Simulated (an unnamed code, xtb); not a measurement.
# CBClGe: where a starting geometry ends

The starting geometry of this gas-phase singlet has its atoms placed at random.

```yaml
atoms:
  - { symbol: C, position_ang: [0.4038, 1.2109, 0.6954] }
  - { symbol: B, position_ang: [-1.7081, -0.4712, -0.2387] }
  - { symbol: Cl, position_ang: [-0.6474, -1.6772, -0.3183] }
  - { symbol: Ge, position_ang: [0.2711, 0.8842, -0.9781] }
```

**Question.** Guess where an optimisation with r2SCAN-D4/def2-SVP ends from this start.

**Answer.** It ends as `ClB=[C]=[Ge]`. Contacts that close: C1–B2 (2.86 → 1.38 Å).

The energy falls by 7.78 eV over 19 steps:

```
step  E − E(last) (eV)
   1             7.781
   3             5.829
   5             3.927
   7             1.348
   9             0.132
  11             0.102
  13             0.087
  15             0.040
  17             0.000
  19             0.000
```

Final geometry (Å):

```
atom    x (Å)    y (Å)    z (Å)
   C  -0.1722   0.5898  -0.3716
   B  -0.6809  -0.6470  -0.0379
  Cl  -1.3044  -2.1632   0.3708
  Ge   0.4771   2.1671  -0.8010
```

From the same start GFN2-xTB reaches the same bonding as this run.

From so rough a start the end depends on the optimiser's path, so another program may land elsewhere. No frequencies were run, so the end isn't proven a minimum. Run with the unnamed code, 100 s on 1 thread of AMD EPYC (Zen 3) (shared host).
